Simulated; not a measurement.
One change: `C[SiH2]N[SiH2]F` becomes `N[SiH2]F`.

PBE0-D4/def2-TZVP geometries, multiplicity 1. Each molecule was computed in one conformer, which needn't be the lowest.

```tsv
property	`C[SiH2]N[SiH2]F`
LUMO energy (PBE0/def2-TZVPP) / eV	0.34
HOMO energy (PBE/def2-TZVPP) / eV	-6.58
size of the dipole moment (ωB97M-V/def2-TZVPP) / D	1.76
ideal-gas entropy at 298 K and 1 bar (rigid rotor, harmonic PBE0-D4/def2-TZVP) / J/(mol·K)	379
LUMO energy (PBE/def2-TZVPP) / eV	-0.50
HOMO–LUMO gap (ωB97M-V/def2-TZVPP) / eV	12.13
```

Q: Give the same properties after the change, and the shifts. (Estimate.)

A: Computed: 
```
                                                                                  property  `N[SiH2]F`  shift
                                                        LUMO energy (PBE0/def2-TZVPP) / eV        0.56   0.22
                                                         HOMO energy (PBE/def2-TZVPP) / eV       -6.66  -0.08
                                        size of the dipole moment (ωB97M-V/def2-TZVPP) / D        1.97   0.21
ideal-gas entropy at 298 K and 1 bar (rigid rotor, harmonic PBE0-D4/def2-TZVP) / J/(mol·K)         282    -97
                                                         LUMO energy (PBE/def2-TZVPP) / eV       -0.26   0.24
                                                   HOMO–LUMO gap (ωB97M-V/def2-TZVPP) / eV       12.61   0.48
```

With PBE0 the HOMO falls by 0.22 eV and the LUMO rises by 0.22 eV, so the gap widens by about 0.44 eV. PBE moves the HOMO by -0.08 eV and ωB97M-V by -0.35 eV. The zero-point energy changes by -117.5 kJ/mol with -18 modes. Dipoles are sizes alone; their direction can turn. Modes under 60 cm⁻¹, often nearly free rotors, make the harmonic entropy too high.

Positive LUMOs are unbound, so they and the gaps depend on the basis.

Wall-clock times of runs on species here (7 to 13 atoms): PBE0-D4/def2-TZVPP single point (2 runs), 1.8 to 2.1 s each; B97M-V/def2-TZVPP single point (2 runs), 4.4 to 5.5 s each; wB97M-V/def2-TZVPP single point (2 runs), 6.5 to 7 s each; PBE0-D4/def2-TZVP relaxation (2 runs), 12 to 24 s each; PBE0-D4/def2-TZVP vibrational analysis (2 runs), 43 s to 1.8 min each. They ran on 2 to 4 threads of Intel Xeon Platinum 8581C (where recorded). Some hosts were shared, and the program was a development build.
